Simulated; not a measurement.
Gas-phase electronic energies from the program, PBE0-D4/def2-TZVP geometries. CCSD(T)/CBS adds triple-zeta CCSD(T) − MP2 to the extrapolated MP2 energy (def2 sets, frozen cores). Functionals use def2-TZVPP. def2 core potentials past Kr. For Ge, Hf outer-core shells are correlated without core-valence functions, which leaves a few kJ/mol of doubt a bond. Scalar relativity is left out up to krypton. One conformer a species, not always the lowest.

Reaction (cleavage of the Si–Ge bond): `[OH][GeH]([SiH3])[SH]` + `C[O][Hf]([NH2])([OH])[OH]` → `C[O][Hf]([NH2])([OH])[O][SiH3]` + `[OH][GeH2][SH]`

```json
{"level": "PBE0", "ΔE (eV)": "-0.90"}
{"level": "CCSD/CBS(def2)", "ΔE (eV)": "-1.06"}
```

Q: What does CCSD(T)/CBS give? (An estimate is asked.)

A: the program gave: -1.03 eV. The listed levels differ from it by 0.13, -0.03 eV.

Largest T1 diagnostic among the species: 0.015.

From PBE to PBE0 (25 % exact exchange), in def2-TZVPP and without D4, ΔE moves by −0.09 eV. The D4 term adds +0.04 eV with B3LYP and +0.02 eV with PBE0; it sums over pairs of atoms, weighted by their polarisabilities, and B3LYP, whose exchange is more repulsive, gets the larger term.

B3LYP here is the variant with VWN-RPA as its local correlation; programs differ in this.

CCSD(T)/CBS has its own doubt, a few kJ/mol and more with outer-core shells, so smaller differences from it don't rank the levels.

Wall-clock times of runs on species here (7 to 16 atoms): PBE0-D4/def2-TZVPP single point (4 runs), 2 to 4 s each on 2 to 4 threads, plus one NVIDIA H100 GPU for 2 of the runs; PBE0-D4/def2-TZVP vibrational analysis (3 runs), 89 s to 2.5 min each on 2 threads, plus one NVIDIA H100 GPU for 2 of the runs. They ran on AMD EPYC 7R13 or Arm Neoverse V1 (where recorded). Some hosts and some GPUs were shared with other jobs. The program was a development build.
